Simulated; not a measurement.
The same substitution along the group N, As, Sb.

Program: an electronic-structure code. Geometries: PBE0-D4/def2-TZVP. ΔE: electronic, gas phase. CCSD(T)/CBS is the MP2 limit (def2-TZVPP, def2-QZVPP) plus CCSD(T) − MP2 in def2-TZVPP, frozen cores. This one scheme is used for every species. Functionals use def2-TZVPP. B3LYP here is the variant with VWN-RPA as its local correlation; programs differ in this. Elements past krypton have def2 core potentials. For As, Sb outer-core shells are correlated without core-valence functions, which leaves a few kJ/mol of doubt a bond. Scalar relativity is left out up to krypton. One conformer a species, not always the lowest.

| reaction | PBE0-D4 (eV) | B3LYP-D4 (eV) | ωB97X-V (eV) |
| --- | --- | --- | --- |
| `NC[SiH3]` + `O[SiH2]S` → `O[SiH2]SC[SiH3]` + NH₃ | -0.32 | -0.32 | -0.28 |
| `[SiH3]C[AsH2]` + `O[SiH2]S` → `O[SiH2]SC[SiH3]` + `[AsH3]` | 0.35 | 0.34 | 0.36 |
| `[SiH3][CH2][SbH2]` + `O[SiH2]S` → `O[SiH2]SC[SiH3]` + `[SbH3]` | 0.44 | 0.44 | 0.44 |

(1) Give the CCSD(T)/CBS values in the same order. (An estimate is asked.)

Largest T1 diagnostic: 0.014, for `[SbH3]`.

Results:

(1) Computed: -0.36, 0.38, 0.53 eV.

Wall-clock times of runs on species here (4 to 13 atoms): PBE0-D4/def2-TZVPP single point (8 runs), 0.35 to 6 s each on 2 to 4 threads; PBE0-D4/def2-TZVP vibrational analysis (7 runs), 3.5 s to 3.5 min each on 2 threads. They ran on various AMD EPYC and Arm Neoverse processors (where recorded). Some hosts were shared, so the times are rough. The program was a development build.
